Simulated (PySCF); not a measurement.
## Correlation energy of Mg (magnesium, neutral)

[Ne] 3s1 3d1, high-spin 3D determinant (an excited configuration). All numbers are calculated (PySCF 2.14, the spin-free X2C one-electron Hamiltonian (Gaussian nucleus), in x2c-QZVPPall with one added diffuse shell each of s, p, d, f type (10s7p6d3f, 82 functions)). Frozen: [Ne]; 2 electrons correlated.

With two correlated electrons CCSD is exact within the correlated space (frozen core and kept virtual orbitals).

| level | correlation energy (mhartree) |
| --- | --- |
| CCSD | -2.53 |

Diagnostics: T1 = 0.020, D1 = 0.0405, largest double amplitude 0.043.

The outer electron is Rydberg-like, and this basis confines it to a smaller radius and binds it less than a complete one would.

Cost of the coupled-cluster step: 6.6 s of wall time on 1 thread of Neoverse-V1 (shared host), for 2 correlated electrons.

Iterations:

```
CC2 = 0
CCSD nocc = (np.int64(2), np.int64(0)), nmo = (77, 77)
frozen orbitals [[0, 1, 2, 3, 4], [0, 1, 2, 3, 4]]
max_cycle = 100
direct = 0
conv_tol = 1e-08
conv_tol_normt = 1e-06
diis_space = 8
diis_start_cycle = 0
Init t2, MP2 energy = -0.00126337633573015
Init E_corr(UCCSD) = -0.00126337635165795
cycle = 1  E_corr(UCCSD) = -0.00180600458620617  dE = -0.000542628235  norm(t1,t2) = 0.0239408
cycle = 2  E_corr(UCCSD) = -0.00208656182666906  dE = -0.00028055724  norm(t1,t2) = 0.0159487
cycle = 3  E_corr(UCCSD) = -0.00210366885829735  dE = -1.71070316e-05  norm(t1,t2) = 0.0303441
cycle = 4  E_corr(UCCSD) = -0.0025408866451431  dE = -0.000437217787  norm(t1,t2) = 0.433677
cycle = 5  E_corr(UCCSD) = -0.00255149265801935  dE = -1.06060129e-05  norm(t1,t2) = 0.141609
cycle = 6  E_corr(UCCSD) = -0.00252714212197001  dE = 2.4350536e-05  norm(t1,t2) = 0.00408896
cycle = 7  E_corr(UCCSD) = -0.00253073948300359  dE = -3.59736103e-06  norm(t1,t2) = 0.000313214
cycle = 8  E_corr(UCCSD) = -0.00253211333626391  dE = -1.37385326e-06  norm(t1,t2) = 0.033434
cycle = 9  E_corr(UCCSD) = -0.00253068477660931  dE = 1.42855965e-06  norm(t1,t2) = 7.88583e-05
cycle = 10  E_corr(UCCSD) = -0.00253113114111497  dE = -4.46364506e-07  norm(t1,t2) = 2.13866e-05
cycle = 11  E_corr(UCCSD) = -0.00253117739238903  dE = -4.62512741e-08  norm(t1,t2) = 6.76499e-06
cycle = 12  E_corr(UCCSD) = -0.00253117560844476  dE = 1.78394427e-09  norm(t1,t2) = 4.09086e-06
cycle = 13  E_corr(UCCSD) = -0.00253116084049896  dE = 1.47679458e-08  norm(t1,t2) = 0.000356584
cycle = 14  E_corr(UCCSD) = -0.00253115872054692  dE = 2.11995204e-09  norm(t1,t2) = 1.06484e-06
cycle = 15  E_corr(UCCSD) = -0.00253115825652875  dE = 4.64018171e-10  norm(t1,t2) = 2.90858e-05
cycle = 16  E_corr(UCCSD) = -0.00253116024808069  dE = -1.99155194e-09  norm(t1,t2) = 3.34039e-07
UCCSD converged
E(UCCSD) = -199.7391663639295  E_corr = -0.002531160248080693
```
